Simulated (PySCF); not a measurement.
**Unknowns**

Calculated, not measured (PySCF 2.14.0 with density-fitted response routines): GFN2-xTB geometry, NMR shieldings at PBE0/pcSseg-1/GIAO. One computed conformer, isolated molecule, fast rotation and ring inversion assumed for equivalent nuclei, relativity neglected.

Chemical shifts δ = σref − σ; TMS for 1H and 13C, all at this level. Splittings of carbon signals by F and P are missing where no couplings were computed. Where no couplings were computed, multiplicities follow the n + 1 count of equivalent neighbours, and m marks all less simple cases (inequivalent or close neighbours, rings, F or P nearby). Shifts are as computed. Against solution values, carbons near 30 ppm lie about +3 ppm off and those near 130 ppm about +5 ppm. Of 1211 compounds with measured shifts, 218 miss one by over three times the rms of a fit or turn the order of signals round; such compounds aren't used in these exercises.

Problem. C5H9N2OPSi. 1H NMR (500 MHz, computed): δ 4.73 (m, 3H), 4.51 (s, 3H), 2.87 (s, 3H). 13C{1H} NMR (computed): δ 196.1, 174.9, 173.9, 45.8, 33.3. Give a structure.

Solution. `CC(=O)c1pc([SiH3])nn1C`. 5 carbon signals for 5 carbons: no two carbons are equivalent. Carbon types of the structure: 3 × C, 2 × CH3, leaving 3 H on heteroatoms. δC 196.1: ketone carbonyl carbon; the double bond to the heteroatom, with no lone-pair donor beside it, deshields it most. δC 174.9, 173.9: substituted aromatic carbon next to a ring nitrogen. δC 45.8: methyl carbon bonded to N; deshielded by the electronegative neighbour. δH 4.51: hydrogen on a methyl carbon bonded to N; its carbon carries N, hence the downfield position.

The data come from this structure; uniqueness wasn't tested.

Problem. C3H7F3OSi3. 1H NMR (400 MHz, computed): δ 7.13 (m, 1H), 5.98 (m, 2H), 5.95 (m, 2H), 5.91 (m, 1H), 5.65 (m, 1H). 13C{1H} NMR (computed): δ 174.4, 127.3, 118.2. Identify the compound.

Solution. `InChI=1S/C3H7F3OSi3/c1-2(4)10(3(5)6)8-7-9-10/h3H,1,8-9H2`. The formula gives 2 degrees of unsaturation (1 ring in the answer). 3 carbon signals for 3 carbons: no two carbons are equivalent. Carbon types of the structure: 1 × C, 1 × CH, 1 × CH2, leaving 4 H on heteroatoms. δC 174.4: fully substituted alkene carbon. δC 127.3: sp3 CH bonded to 2 F and Si; 2 electronegative neighbours deshield it. δC 118.2: terminal =CH2 carbon; the olefinic region. δH 5.91, 5.65: hydrogen on a terminal =CH2 carbon; olefinic region.

This is the structure that produced the data.

Problem. C6H12OSi. 1H NMR (500 MHz, computed): δ 4.72 (br s, 1H), 4.06 (br s, 1H), 3.90 (m, 1H), 3.42 (s, 3H), 3.25 (m, 1H), 2.68 (m, 1H), 2.12 (s, 3H), 1.24 (m, 1H). 13C{1H} NMR (computed): δ 157.7 (C), 106.7 (CH2), 71.6 (CH), 60.6 (CH3), 28.7 (CH3), 25.3 (CH). Give a structure.

Solution. `CC(=C)[C@@H]1[SiH2][C@H]1OC`. The formula gives 2 degrees of unsaturation (1 ring in the answer). 6 carbon signals for 6 carbons: no two carbons are equivalent. Carbon types of the structure: 1 × C, 2 × CH, 1 × CH2, 2 × CH3, leaving 2 H on heteroatoms. δC 157.7: fully substituted alkene carbon; an sp2 carbon of a C=C bond. δC 106.7: terminal =CH2 carbon; an sp2 carbon of a C=C bond. δC 71.6, 25.3: three-membered-ring carbon. δC 60.6: methyl carbon bonded to O; pulled downfield by the heteroatom.

The shifts were computed for this structure.

Timing: 3 timed runs behind this (PBE0/pcSseg-1 NMR shielding; inputs of 17 to 20 atoms) took 77 s to 1.8 min of wall time each, on one thread of various Arm Neoverse and Intel Xeon processors. The hosts were shared, so the times are rough.
